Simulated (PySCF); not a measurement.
Job file and geometry (Å, from GFN2-xTB) of an NMR shielding run on SMILES C=[CH][Al]([CH3])[O]C(C)C, C$_{6}$H$_{13}$AlO, GIAO PBE0/pcSseg-1 NMR shielding, non-relativistic, gas phase (PySCF 2.14.0, density-fitted response routines); density fitting, a coarse starting grid and PySCF grid level 2 are the driver's defaults:

```
$ OMP_NUM_THREADS=1 python probes_run.py task.json out

{"job": {"kind": "nmr", "xc": "PBE0", "basis": "pcSseg-1"}, "charge": 0, "multiplicity": 1}
C     -3.489872     1.529639     0.081761
C     -2.167062     1.476062    -0.043731
Al    -1.128757    -0.220083    -0.146348
C     -1.936867    -2.045567    -0.060817
O      0.501312    -0.050299    -0.322673
C      1.887431     0.103018    -0.358335
C      2.293252     1.339531     0.441758
C      2.565028    -1.151909     0.189337
H     -4.090471     0.632947     0.131942
H     -4.044941     2.458527     0.140363
H     -1.636688     2.431092    -0.087868
H     -3.002301    -2.027166     0.172160
H     -1.447083    -2.660913     0.700030
H     -1.824718    -2.584552    -1.006296
H      2.186945     0.241866    -1.408751
H      2.011671     1.207445     1.484358
H      1.777391     2.213888     0.052401
H      3.366159     1.499334     0.377007
H      2.253531    -2.019472    -0.387422
H      2.270975    -1.301710     1.226080
H      3.646143    -1.054733     0.133979
```

Question: What does the program print?

Answer: 
```
coarse grid: 17288 points
cycle   1  E = -553.3937073338  dE =  5.599e-01  |g| = 8.811e-01  |ddm| = 3.889e+00
cycle   2  E = -553.1686851781  dE =  2.250e-01  |g| = 1.383e+00  |ddm| = 1.722e+00
cycle   3  E = -553.5469582022  dE = -3.783e-01  |g| = 2.213e-01  |ddm| = 1.241e+00
cycle   4  E = -553.5572630459  dE = -1.030e-02  |g| = 3.928e-02  |ddm| = 1.883e-01
cycle   5  E = -553.5576367629  dE = -3.737e-04  |g| = 6.241e-03  |ddm| = 3.193e-02
cycle   6  E = -553.5576437787  dE = -7.016e-06  |g| = 2.851e-03  |ddm| = 6.886e-03
final grid: 160184 points
cycle   7  E = -553.6166265337  dE = -2.990e-05  |g| = 1.407e-02  |ddm| = 2.644e-02
cycle   8  E = -553.6165854352  dE =  4.110e-05  |g| = 2.039e-02  |ddm| = 2.215e-02
cycle   9  E = -553.6166677430  dE = -8.231e-05  |g| = 2.258e-03  |ddm| = 1.375e-02
cycle  10  E = -553.6166688133  dE = -1.070e-06  |g| = 1.921e-04  |ddm| = 1.885e-03
cycle  11  E = -553.6166688205  dE = -7.174e-09  |g| = 7.183e-05  |ddm| = 2.316e-04
cycle  12  E = -553.6166688214  dE = -9.920e-10  |g| = 3.237e-05  |ddm| = 6.968e-05
cycle  13  E = -553.6166688217  dE = -2.649e-10  |g| = 8.781e-06  |ddm| = 3.308e-05
converged SCF energy = -553.6166688217

GIAO shielding tensors (ppm)
atom      isotropic    diamagn.    paramagn.     s11        s22        s33       span
  0 C       36.560     252.736    -216.176    -97.357     43.238    163.800    261.157
  1 C       34.164     260.794    -226.630    -82.212     14.554    170.149    252.361
  2 Al     410.088     801.871    -391.783    362.522    372.223    495.519    132.998
  3 C      200.628     253.707     -53.079    197.884    200.391    203.608      5.723
  4 O      221.039     405.487    -184.447    180.913    220.643    261.562     80.649
  5 C      115.877     237.356    -121.478     89.704    101.543    156.385     66.682
  6 C      156.843     249.697     -92.855    137.733    147.244    185.550     47.817
  7 C      157.029     249.293     -92.264    138.269    147.381    185.438     47.169
  8 H       25.376      31.610      -6.234     21.882     24.439     29.808      7.926
  9 H       24.889      27.904      -3.015     21.709     24.381     28.579      6.870
 10 H       25.131      33.277      -8.146     21.726     24.971     28.696      6.970
 11 H       31.927      30.842       1.084     26.767     29.291     39.721     12.954
 12 H       32.093      32.313      -0.220     27.379     29.763     39.138     11.760
 13 H       32.038      31.435       0.603     27.620     29.068     39.427     11.806
 14 H       27.097      30.365      -3.268     23.584     26.181     31.527      7.943
 15 H       30.646      31.933      -1.287     28.604     29.154     34.180      5.576
 16 H       29.967      31.640      -1.673     26.184     28.292     35.424      9.240
 17 H       30.598      29.409       1.189     26.383     28.275     37.137     10.754
 18 H       30.055      31.120      -1.065     26.390     28.455     35.320      8.931
 19 H       30.657      31.698      -1.041     28.701     29.105     34.165      5.464
 20 H       30.615      29.093       1.522     26.363     28.342     37.141     10.778
```

Size and cost of the density-fitted run: 208 basis functions, 48 s wall time on 1 thread of an Arm Neoverse V1, shared host; peak memory 0.94 GiB.
